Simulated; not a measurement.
System: BH2S, charge 0, doublet. BH2S (SMILES [BH]S, doublet).
B3LYP-D3(BJ)/def2-TZVP minimum from the program:
```xyz
4

B      0.2427    -0.7824     0.9627
H     -0.5037    -1.4518     1.5900
S      0.0372     0.3185    -0.3639
H     -1.3051     0.2677    -0.5810
```
Charge 0, spin multiplicity 2.

Atomisation energy term by term, kcal/mol (programs: the program). Open shells are spin-unrestricted; no spin-orbit coupling. Correlated methods leave the cores frozen. Rows without X2C or -DK are non-relativistic. CBS(X,Y): correlation extrapolated as X^-3, Hartree-Fock from the larger set (Q,5: extrapolated as (X+1)exp(-9√X)). A bracket is a step between two methods taken in the basis named. '+ core + X2C': CCSD(T) terms for core correlation (cc-pwCVTZ, 1s frozen past Ne) and scalar relativity (cc-pVTZ-DK). For partners of very few electrons the exact lower level stands in for a higher one.

```json
[
 {"term": "Hartree-Fock", "basis": "CBS(cc-pV(Q+d)Z,cc-pV(5+d)Z)", "kcal/mol": "202.07"},
 {"term": "CCSD correlation", "basis": "CBS(cc-pV(Q+d)Z,cc-pV(5+d)Z)", "kcal/mol": "57.83"},
 {"term": "(T)", "basis": "CBS(cc-pV(Q+d)Z,cc-pV(5+d)Z)", "kcal/mol": "4.73"},
 {"term": "CCSDT(Q) - CCSD(T)", "basis": "cc-pV(T+d)Z", "kcal/mol": "0.32"},
 {"term": "CCSDTQ - CCSDT(Q)", "basis": "cc-pV(D+d)Z", "kcal/mol": "-0.02"},
 {"term": "core correlation", "basis": "cc-pwCVTZ", "kcal/mol": "1.34"},
 {"term": "scalar relativity", "basis": "X2C, cc-pVTZ-DK", "kcal/mol": "-0.43"},
 {"term": "minus zero-point energy", "basis": "B3LYP-D3(BJ)/def2-TZVP, harmonic", "kcal/mol": "-11.78"},
 {"term": "sum: D0", "basis": "", "kcal/mol": "254.1"}
]
```

The step beyond CCSD(T) by other levels: CCSDTQ in cc-pV(D+d)Z 0.43; CCSDT(Q) in cc-pV(D+d)Z 0.45 kcal/mol.
